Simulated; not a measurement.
Results of a calculation; reference values are marked as such.
All-electron atom: At XI in [Xe] 4f14 5d7. Code: a radial shooting solver on a logarithmic mesh with Libxc functionals. Model: scalar-relativistic Kohn-Sham, PBE, spin-polarised, spherical densities, finite nucleus; open shells are filled with parallel spins first (spin-orbit coupling, left out, can overturn this in heavy ions); Fermi nuclear charge, rms radius 5.5391 fm.

Radial electron density D(r) = 4 pi r^2 rho(r):

r (bohr),D(r) (e/bohr),spin D(r)
0.001773,31.74,-0.000269
0.002031,37.58,-0.000316
0.002327,44.21,-0.000369
0.002666,51.61,-0.000426
0.003055,59.75,-0.000488
0.0035,68.49,-0.000552
0.004009,77.66,-0.000616
0.004593,86.95,-0.000678
0.005305,96.49,-0.000738
0.006078,104.7,-0.000786
0.006963,111.6,-0.000821
0.007978,116.7,-0.000840
0.00914,119.5,-0.000840
0.01047,119.8,-0.000811
0.012,117.8,-0.000732
0.01374,114.1,-0.000546
0.01575,109.8,-0.000127
0.01804,106.7,0.000792
0.02067,106.4,0.00273
0.02387,110.9,0.00696
0.02735,120.2,0.0147
0.03133,133.2,0.0286
0.0359,147.4,0.0522
0.04113,158.6,0.0899
0.04712,163.0,0.146
0.05398,158.8,0.223
0.06185,147.8,0.319
0.07085,135.3,0.422
0.08118,128.1,0.510
0.09375,131.2,0.551
0.1074,142.2,0.505
0.1231,152.4,0.367
0.141,152.0,0.171
0.1615,137.0,0.0107
0.1851,113.4,0.00312
0.212,94.25,0.225
0.2429,89.23,0.626
0.2783,96.71,1.01
0.3188,105.0,1.11
0.3653,102.2,0.819
0.4218,84.85,0.269
0.4833,62.53,-0.0370
0.5537,44.14,0.278
0.6344,33.82,1.29
0.7268,29.38,2.66
0.8327,26.21,3.75
0.954,21.47,4.06
1.093,15.24,3.52
1.252,9.173,2.47
1.435,4.621,1.40
1.657,1.817,0.606
1.898,0.6059,0.215
2.175,0.1582,0.0585
2.491,0.03097,0.0116
2.854,0.004339,0.00163
3.27,0.0004137,0.000152

D(r) has 4 maxima, at r = 0.00998, 0.0471, 0.131, 0.332 bohr, and minima at 0.0195, 0.0838, 0.237 bohr, inside which lie 1.86, 10.93, 30.11 electrons.

Time and hardware: the calculation behind this took 0.35 s of wall time on one thread (processor not recorded).
